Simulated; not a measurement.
The numbers below are computed, except where a source is named.
Species: Cm. Configuration: [Rn] 5f7 6d1 7s2 (the NIST ground configuration). Level of theory: scalar-relativistic Kohn-Sham, PBE, spin-unpolarised, spherical densities, finite nucleus; Fermi nuclear charge, rms radius 5.8153 fm; hard spherical wall at 6 bohr (a radial shooting solver on a logarithmic mesh with Libxc functionals).

Unscreened Slater integrals over Kohn-Sham orbitals (eV). Empty in this configuration: 7p.

F0(6d,6d): 8.9604
F2(6d,6d): 4.7613
F4(6d,6d): 3.1489
F0(6d,7s): 8.0131
G2(6d,7s): 3.4276
F0(6d,5f): 11.095
F2(6d,5f): 3.4017
F4(6d,5f): 1.7614
G1(6d,5f): 1.9954
G3(6d,5f): 1.4462
G5(6d,5f): 1.0746
F0(6d,6p): 10.619
F2(6d,6p): 4.7419
G1(6d,6p): 4.9534
G3(6d,6p): 3.0702
F0(6d,7p): 7.3952
F2(6d,7p): 3.5067
G1(6d,7p): 2.4460
G3(6d,7p): 1.9301
F0(7s,7s): 7.4777
F0(7s,5f): 9.1831
G3(7s,5f): 0.60176
F0(7s,6p): 8.8845
G1(7s,6p): 0.99620
F0(7s,7p): 7.0253
G1(7s,7p): 4.4318
F0(5f,5f): 20.207
F2(5f,5f): 9.8979
F4(5f,5f): 6.4186
F6(5f,5f): 4.6970
F0(5f,6p): 16.277
F2(5f,6p): 7.2137
G2(5f,6p): 4.8713
G4(5f,6p): 3.5594
F0(5f,7p): 8.3657
F2(5f,7p): 1.8132
G2(5f,7p): 0.54563
G4(5f,7p): 0.48917
F0(6p,6p): 14.505
F2(6p,6p): 7.8937
F0(6p,7p): 8.0755
F2(6p,7p): 2.4021
G0(6p,7p): 0.49462
G2(6p,7p): 0.69237
F0(7p,7p): 6.7150
F2(7p,7p): 3.9690

Derived for the open shells (J is the average intra-shell exchange parameter used in DFT+U). 5f: F4/F2 = 0.648, F6/F2 = 0.475, J = (286 F2 + 195 F4 + 250 F6)/6435 = 0.8169 eV. 6d: Racah B = F2/49 - 5 F4/441 = 0.06147 eV, C = 35 F4/441 = 0.2499 eV, C/B = 4.07, F4/F2 = 0.661, J = (F2 + F4)/14 = 0.5650 eV.

The run behind this took 0.23 s (wall time) on one thread (processor not recorded).
